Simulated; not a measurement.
`C[CH2][Ga]([F])[F]` + H–F → `[F][Ga]([F])[F]` + `CC`  (ligand exchange at a Ga–C bond)

Calculated with an electronic-structure code (gas phase, PBE0-D4/def2-TZVP geometries, no zero-point term in ΔE). CCSD(T)/CBS adds triple-zeta CCSD(T) − MP2 to the extrapolated MP2 energy (def2 sets, frozen cores). This one scheme is used for every species. DFT in def2-TZVPP. For Ga outer-core shells are correlated without core-valence functions, which leaves a few kJ/mol of doubt a bond. Scalar relativity is left out up to krypton. Each species was taken in one conformer, which may not be the lowest.

```
             level  ΔE (kJ/mol)
          PBE-QIDH        -66.0
     HF/def2-TZVPP        -93.7
CCSD(T)/def2-TZVPP        -67.0
     MP2/CBS(def2)        -51.8
```

Question: What does CCSD(T)/CBS give? (An estimate is asked.)

Answer: The calculation gave: -52.7 kJ/mol. The listed levels differ from it by -13.3, -41.0, -14.3, 0.9 kJ/mol.

Largest T1 diagnostic among the species: 0.015.

At CCSD(T), def2-SVP lies −37.2 kJ/mol from the extrapolated value and def2-TZVPP −14.4 kJ/mol. From BLYP to BHLYP (50 % exact exchange), in def2-TZVPP and without D4, ΔE moves by −5.0 kJ/mol.

CCSD(T)/CBS has its own doubt, a few kJ/mol and more with outer-core shells, so smaller differences from it don't rank the levels.

Wall-clock times of runs on species here (2 to 10 atoms): PBE0-D4/def2-TZVPP single point (4 runs), 0.15 to 3.1 s each; PBE0-D4/def2-TZVP vibrational analysis (4 runs), 1.2 s to 2.6 min each. They ran on 2 to 4 threads of Arm Neoverse V1 or Arm Neoverse V2 (where recorded). Some hosts were shared with other jobs. The program was a development build.
